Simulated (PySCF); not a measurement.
# Electron correlation in Rn (radon, neutral)

[Rn], closed-shell 1S. Calculation: PySCF 2.14, in x2c-TZVPPall with one added diffuse shell each of s, p, d, f type (12s8p7d4f, 99 functions); the spin-free X2C one-electron Hamiltonian (Gaussian nucleus). Frozen: [Kr] 4d10 4f14; 26 electrons correlated.

| level | correlation energy (mhartree) |
| --- | --- |
| CCSD | -599.28 |
| (T) | -12.22 |
| CCSD(T) | -611.50 |

Diagnostics: T1 = 0.0032, D1 = 0.0150, largest double amplitude 0.024.

Is a single reference adequate?

Yes, within this model without spin-orbit coupling: T1 lies below 0.03 and no double amplitude reaches 0.07.

This basis was not built for core-valence correlation, so the inner-shell part is incomplete.
